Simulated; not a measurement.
Results of a calculation; reference values are marked as such.
Problem. Coulomb parameter of the 6d shell of neutral hassium in the model configuration [Rn] 5f14 6d7 7s1, as a second difference U = [E(n + 0.5) + E(n - 0.5) - 2 E(n)] / (0.5)^2 with all orbitals relaxed. "Bare": the charge of the atom changes with n. "Screened": the 7s shell takes up the change at fixed total charge, which measures U(6d,6d) + U(7s,7s) - 2 U(6d,7s). Code: a radial shooting solver on a logarithmic mesh with Libxc functionals. Model: scalar-relativistic Kohn-Sham, r2SCAN, spin-unpolarised, spherical densities, finite nucleus; meta-GGA in the generalised Kohn-Sham scheme; Fermi nuclear charge, rms radius 5.97 fm (estimated from 0.836 A^(1/3) + 0.57 fm). Estimate both.

Solution. U(bare) = 7.829 eV, U(screened by 7s) = 0.183 eV, against the Slater integral F0(6d,6d) = 11.659 eV with frozen orbitals. The step up makes a negative ion, whose loosely bound charge lowers the bare value.

Timing: 5 timed runs behind this took 0.16 to 0.17 s of wall time each (median 0.16 s), on one thread (processor not recorded).
